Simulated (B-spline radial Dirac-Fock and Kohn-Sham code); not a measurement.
**Relativistic shifts of the levels of At²⁶⁺**

System: At²⁶⁺ in the configuration 1s2 2s2 2p6 3s2 3p6 3d10 4s2 4p6 4d10 4f13.

Both columns are ΔSCF binding energies of the configuration average from a B-spline atomic structure program: non-relativistic Hartree-Fock with a point nucleus, and Dirac-Fock with a finite nucleus and the Coulomb interaction alone, averaged over the two j levels with weights 2j+1.

```csv
shell,Hartree-Fock (eV),Dirac-Fock (eV),shift (eV),shift (%)
1s,86436.6,97040.5,+10603.85,+12.27
2s,15417.4,18310.0,+2892.57,+18.76
2p,14872.8,15867.2,+994.39,+6.69
3s,4320.1,5063.9,+743.81,+17.22
3p,4059.5,4350.3,+290.86,+7.17
3d,3579.2,3566.8,-12.31,-0.34
4s,1540.2,1747.2,+207.06,+13.44
4p,1422.2,1504.6,+82.38,+5.79
4d,1205.2,1207.8,+2.62,+0.22
4f,910.5,896.3,-14.20,-1.56
```

Relativity binds 1s, 2s, 2p, 3s, 3p, 4s, 4p, 4d more strongly, among those listed most of all 2s in relative terms, and 3d, 4f more weakly, because the contracted s and p shells screen the nucleus better.

Values without a named source are computed, but for edge energies of neutral atoms, which are taken from tables.
